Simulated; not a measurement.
NaC4⁺, relaxed as a singlet with RKS r2SCAN-D4/def2-SVP, starting from the GFN1-xTB geometry. Force threshold 0.02 eV/Å.

Another isomer (singlet) lies 8.73 eV lower at PBE0-D4/def2-TZVP; other spin states weren't run for this one.

Start:

```csv
atom,x (Å),y (Å),z (Å)
Na1,-0.207,0.118,-0.405
C2,-0.832,2.102,1.023
C3,0.833,-2.103,-1.009
C4,-1.091,3.015,1.707
C5,1.298,-3.133,-1.315
```

```csv
step,energy (eV),largest force component (eV/Å),SCF passes
1,-8531.2929,7.381,52
2,-8532.0413,0.934,241
3,-8532.1063,1.683,238
4,-8532.1425,1.497,180
5,-8532.2907,1.749,178
6,-8532.4209,1.755,84
7,-8532.5817,0.756,54
8,-8532.6440,0.849,52
9,-8532.7443,0.485,46
10,-8532.7906,0.572,40
11 (rejected),-8532.7863,1.955,44
12,-8532.8383,0.576,38
13,-8532.8662,0.231,38
14,-8532.8785,0.016,38
15 (rejected),-8532.8689,0.801,38
16,-8532.8794,0.035,35
17,-8532.8798,0.010,35
18,-8532.8801,0.110,36
19,-8532.8804,0.009,36
20,-8532.8806,0.051,32
21,-8532.8806,0.102,32
22,-8532.8809,0.048,33
23,-8532.8811,0.078,34
24,-8532.8811,0.104,32
25,-8532.8814,0.017,33
26,-8532.8815,0.016,32
```

Force components are those of the run's own axes.

End:

| atom | x (Å) | y (Å) | z (Å) |
| --- | --- | --- | --- |
| Na1 | -0.017 | -0.001 | -0.014 |
| C2 | -1.169 | 2.445 | 0.397 |
| C3 | 1.585 | -2.091 | -0.761 |
| C4 | -0.839 | 2.078 | 1.564 |
| C5 | 0.441 | -2.430 | -1.186 |

Bonds formed: Na1–C4, Na1–C5 (atoms count from 1).

The force fell under the threshold at step 14, but the optimiser went on and released 0.003 eV more. No frequencies were taken in this run, so the end may be a saddle point.

Hardware: 4 threads of AMD EPYC 9R45 on a shared host. Wall time 16 s.
